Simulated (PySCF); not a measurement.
Job file and geometry (Å, from GFN2-xTB) of an NMR shielding run on SMILES C=C(/C=C\C)B(Cl)Cl, C$_{5}$H$_{7}$BCl$_{2}$, GIAO PBE0/pcSseg-1 NMR shielding, non-relativistic, gas phase in PySCF; density fitting, a coarse starting grid and PySCF grid level 2 are the driver's defaults:

```
$ OMP_NUM_THREADS=1 python probes_run.py task.json out

{"job": {"kind": "nmr", "xc": "PBE0", "basis": "pcSseg-1"}, "charge": 0, "multiplicity": 1}
C      1.535405    -1.476828    -0.974614
C      0.900243    -0.472486    -0.353309
C     -0.083395     0.317968    -1.107901
C     -1.218916     0.818801    -0.631221
C     -1.760087     0.656482     0.747501
B      1.294848    -0.072115     1.108270
Cl     1.341749     1.582359     1.583477
Cl     1.813134    -1.259733     2.244413
H      2.269149    -2.081902    -0.470369
H      1.334701    -1.719778    -2.005741
H      0.149704     0.457890    -2.155196
H     -1.852986     1.386953    -1.299732
H     -2.801103     0.339598     0.697218
H     -1.197457    -0.078417     1.318857
H     -1.729402     1.609197     1.276434
```

Question: Write the output of this run.

Answer: 
```
coarse grid: 14104 points
cycle   1  E = -1139.3114785247  dE =  1.036e+00  |g| = 3.953e-01  |ddm| = 3.598e+00
cycle   2  E = -1139.3110596969  dE =  4.188e-04  |g| = 4.158e-01  |ddm| = 7.723e-01
cycle   3  E = -1139.3556674316  dE = -4.461e-02  |g| = 4.342e-02  |ddm| = 3.990e-01
cycle   4  E = -1139.3560342524  dE = -3.668e-04  |g| = 2.413e-02  |ddm| = 7.523e-02
cycle   5  E = -1139.3561729278  dE = -1.387e-04  |g| = 9.571e-03  |ddm| = 3.200e-02
cycle   6  E = -1139.3561944783  dE = -2.155e-05  |g| = 2.423e-03  |ddm| = 1.000e-02
cycle   7  E = -1139.3561958362  dE = -1.358e-06  |g| = 8.594e-04  |ddm| = 2.724e-03
final grid: 128344 points
cycle   8  E = -1139.4000216382  dE = -4.349e-05  |g| = 7.959e-03  |ddm| = 3.080e-02
cycle   9  E = -1139.4000198947  dE =  1.744e-06  |g| = 8.090e-03  |ddm| = 1.439e-02
cycle  10  E = -1139.4000373832  dE = -1.749e-05  |g| = 7.930e-04  |ddm| = 7.940e-03
cycle  11  E = -1139.4000374883  dE = -1.051e-07  |g| = 2.165e-04  |ddm| = 1.006e-03
cycle  12  E = -1139.4000374996  dE = -1.128e-08  |g| = 6.301e-05  |ddm| = 2.710e-04
cycle  13  E = -1139.4000375005  dE = -9.052e-10  |g| = 2.772e-05  |ddm| = 8.224e-05
converged SCF energy = -1139.4000375005

GIAO shielding tensors (ppm)
atom      isotropic    diamagn.    paramagn.     s11        s22        s33       span
  0 C       42.262     252.063    -209.801    -69.329     38.775    157.341    226.670
  1 C       31.067     259.078    -228.011    -77.762     11.909    159.053    236.816
  2 C       49.066     253.267    -204.200    -55.655     65.586    137.267    192.921
  3 C       48.587     256.145    -207.558    -60.901     46.499    160.164    221.065
  4 C      164.561     250.091     -85.530    152.238    168.670    172.775     20.537
  5 B       45.452     190.729    -145.277     16.292     30.281     89.784     73.492
  6 Cl     687.502    1148.117    -460.615    412.204    727.901    922.401    510.197
  7 Cl     702.548    1147.624    -445.076    434.121    759.693    913.832    479.711
  8 H       25.280      30.185      -4.905     20.963     24.457     30.421      9.458
  9 H       25.504      30.905      -5.401     22.413     24.893     29.207      6.795
 10 H       25.195      32.358      -7.163     23.228     24.594     27.763      4.534
 11 H       25.737      30.948      -5.211     23.234     26.269     27.707      4.473
 12 H       29.904      28.613       1.291     25.640     27.312     36.760     11.120
 13 H       30.358      31.725      -1.367     25.662     31.019     34.393      8.731
 14 H       29.836      29.349       0.487     25.791     29.130     34.586      8.795
```

Size and cost of the density-fitted run: 185 basis functions, 49 s wall time on 1 thread of an Arm Neoverse N1, shared host; peak memory 0.77 GiB.
